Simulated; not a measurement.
Reactions of C₂H₆OSSi (`[SiH3]C1(S)CO1`).

Computed with an electronic-structure code on PBE0-D4/def2-TZVP structures; ΔE is electronic, products minus reactants. CCSD(T)/CBS is the MP2 limit (def2-TZVPP, def2-QZVPP) plus CCSD(T) − MP2 in def2-TZVPP, frozen cores. DFT in def2-TZVPP. For Br, Ga outer-core shells are correlated without core-valence functions, which leaves a few kJ/mol of doubt a bond. Scalar relativity is left out up to krypton. One conformer a species, not always the lowest.

```json
{"reaction": "`[SiH3]C1(S)CO1` + `O[Si]1(Cl)CO1` → `[SiH3]O[Si]1(Cl)CO1` + `SC1CO1`", "PBE0-D4 (kcal/mol)": "-24.9", "B2PLYP (kcal/mol)": "-27.7", "MP2/CBS(def2) (kcal/mol)": "-26.2", "r2SCAN-D4 (kcal/mol)": "-26.0", "CCSD(T)/CBS(def2) (kcal/mol)": "-26.5"}
{"reaction": "`[SiH3]C1(S)CO1` + `[OH][Ga]([OH])[Br]` → `[OH][Ga]([Br])[O][SiH3]` + `SC1CO1`", "PBE0-D4 (kcal/mol)": "-24.1", "B2PLYP (kcal/mol)": "-26.8", "MP2/CBS(def2) (kcal/mol)": "-25.3", "r2SCAN-D4 (kcal/mol)": "-25.1", "CCSD(T)/CBS(def2) (kcal/mol)": "-25.5"}
{"reaction": "`[SiH3]C1(S)CO1` + `C=C[Si](O)(O)O` → `C=C[Si](O)(O)O[SiH3]` + `SC1CO1`", "PBE0-D4 (kcal/mol)": "-25.2", "B2PLYP (kcal/mol)": "-27.8", "MP2/CBS(def2) (kcal/mol)": "-26.3", "r2SCAN-D4 (kcal/mol)": "-26.3", "CCSD(T)/CBS(def2) (kcal/mol)": "-26.5"}
{"reaction": "`[SiH3]C1(S)CO1` + `NC(=O)S` → `O=C(S)N[SiH3]` + `SC1CO1`", "PBE0-D4 (kcal/mol)": "-13.6", "B2PLYP (kcal/mol)": "-15.4", "MP2/CBS(def2) (kcal/mol)": "-14.9", "r2SCAN-D4 (kcal/mol)": "-14.2", "CCSD(T)/CBS(def2) (kcal/mol)": "-15.0"}
{"reaction": "`[SiH3]C1(S)CO1` + `CN[SiH2]Cl` → `CN([SiH3])[SiH2]Cl` + `SC1CO1`", "PBE0-D4 (kcal/mol)": "-13.5", "B2PLYP (kcal/mol)": "-14.3", "MP2/CBS(def2) (kcal/mol)": "-14.6", "r2SCAN-D4 (kcal/mol)": "-13.8", "CCSD(T)/CBS(def2) (kcal/mol)": "-14.3"}
{"reaction": "`[SiH3]C1(S)CO1` + `NB(N)O` → `NB(N)O[SiH3]` + `SC1CO1`", "PBE0-D4 (kcal/mol)": "-23.5", "B2PLYP (kcal/mol)": "-26.2", "MP2/CBS(def2) (kcal/mol)": "-24.4", "r2SCAN-D4 (kcal/mol)": "-24.9", "CCSD(T)/CBS(def2) (kcal/mol)": "-24.7"}
```

Largest T1 diagnostic: 0.015, for `NC(=O)S`.

Wall-clock times of runs on species here (6 to 15 atoms): PBE0-D4/def2-TZVPP single point (14 runs), 0.9 to 8.5 s each on 2 to 4 threads, plus one NVIDIA H100 GPU for one of the runs; PBE0-D4/def2-TZVP vibrational analysis (11 runs), 27 s to 3.7 min each on 2 to 4 threads, plus one NVIDIA H100 GPU for one of the runs. They ran on various AMD EPYC and Arm Neoverse processors (where recorded). Some hosts and some GPUs were shared, and the program was a development build.
